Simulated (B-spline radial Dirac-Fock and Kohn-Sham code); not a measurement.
# Form factor and incoherent scattering function of Fm⁷⁵⁺

System: Fm⁷⁵⁺, [Ar] 3d7.

Model: Dirac-Fock densities. Program: a B-spline atomic structure program. f₀ is the Fourier transform of the spherical electron density, S the Waller-Hartree incoherent function, and s = sin θ/λ. The electron scattering factor follows from the Mott-Bethe formula f_e = 0.023934 Å⁻¹·(Z − f₀)/s².

```
s (Å⁻¹)      f₀       S  f_e (Å)
      0  25.000   0.000        –
   0.08  24.986   0.012  280.528
    0.1  24.979   0.019  179.556
   0.12  24.969   0.028  124.707
   0.15  24.952   0.043   79.831
   0.19  24.923   0.069   49.775
   0.23  24.887   0.101   33.984
   0.29  24.821   0.161   21.395
   0.36  24.726   0.247   13.901
   0.45  24.573   0.383    8.915
   0.56  24.343   0.588    5.774
    0.7  23.984   0.907    3.713
   0.87  23.455   1.371    2.420
   1.08  22.675   2.048    1.587
   1.34  21.547   3.009    1.046
   1.66  19.978   4.313    0.695
   2.07  17.812   6.062    0.459
   2.57  15.168   8.140    0.307
    3.2  12.178  10.483    0.205
   3.98   9.337  12.868    0.137
   4.94   7.142  15.129    0.091
   6.15   5.709  17.232    0.060
   7.64   4.737  19.095    0.039
```

f₀ starts at the number of electrons, 25, and has fallen to half at s ≈ 3.13 Å⁻¹. The sum of ⟨r²⟩ over the electrons is 0.2896 bohr². For an ion f_e diverges as s goes to zero, because of the net charge.

Values without a named source are computed, but for edge energies of neutral atoms, which are taken from tables.
